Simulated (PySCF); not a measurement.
C6H11NOSi.
Cartesian coordinates in Å at the GFN2-xTB level; atoms count from 1:
```xyz
20
C6H11NOSi angstrom
N      0.923   -1.185    2.603
C      0.746   -1.215    1.474
C      0.510   -1.280    0.051
C      1.361   -0.239   -0.708
C      1.558    1.106   -0.010
O      0.428    1.922    0.048
Si    -1.122    1.654   -0.321
C     -1.718   -0.016    0.375
C     -1.005   -1.225   -0.229
H      0.854   -2.274   -0.272
H      0.909   -0.062   -1.686
H      2.358   -0.659   -0.865
H      1.911    0.947    1.016
H      2.332    1.666   -0.553
H     -1.343    1.625   -1.776
H     -1.742    2.796    0.328
H     -1.580   -0.032    1.459
H     -2.788   -0.136    0.200
H     -1.150   -1.239   -1.312
H     -1.447   -2.141    0.174
```

Definitions: NICS(0) = −σiso at the ring centroid; NICS(1) = −σiso and NICS(1)zz = −σzz at ±1 Å along the ring normal z. Level: GIAO PBE0/pcSseg-1 (PySCF, non-relativistic, gas phase) on the GFN2-xTB geometry, one conformer.

Ring bond lengths (Å), with Mayer bond orders in brackets: C3–C4 1.544 (0.98), C4–C5 1.528 (1.06), C5–O6 1.395 (0.88), O6–Si7 1.616 (0.98), Si7–C8 1.905 (0.88), C8–C9 1.528 (1.04), C9–C3 1.542 (1.02).

Problem. Give the NICS values of each ring in ppm.

Solution. 
| ring | type | NICS(0) | NICS(1), two faces | NICS(1)zz, two faces | rms pucker (Å) | centre to ring atoms, mean (Å) |
| --- | --- | --- | --- | --- | --- | --- |
| C3–C4–C5–O6–Si7–C8–C9 | 7-membered ring with O and Si; formal bonds all single | -3.0 | -2.1 / -2.4 | 1.4 / 1.1 | 0.29 | 1.73 |

Problem. What can be read from them?

Solution. 
- C3–C4–C5–O6–Si7–C8–C9: mean NICS(1)zz 1.3 ppm, near zero. C3, C4, C5, Si7, C8, C9 have four or more neighbours, and the NICS criterion for π rings isn't applied.

Timing: the PBE0/pcSseg-1 NMR shielding run behind this (20 atoms in its input) took 41 s (wall time) on one thread of Arm Neoverse V1, with a peak memory of 0.98 GiB. The host was shared with other jobs, which can slow a run.
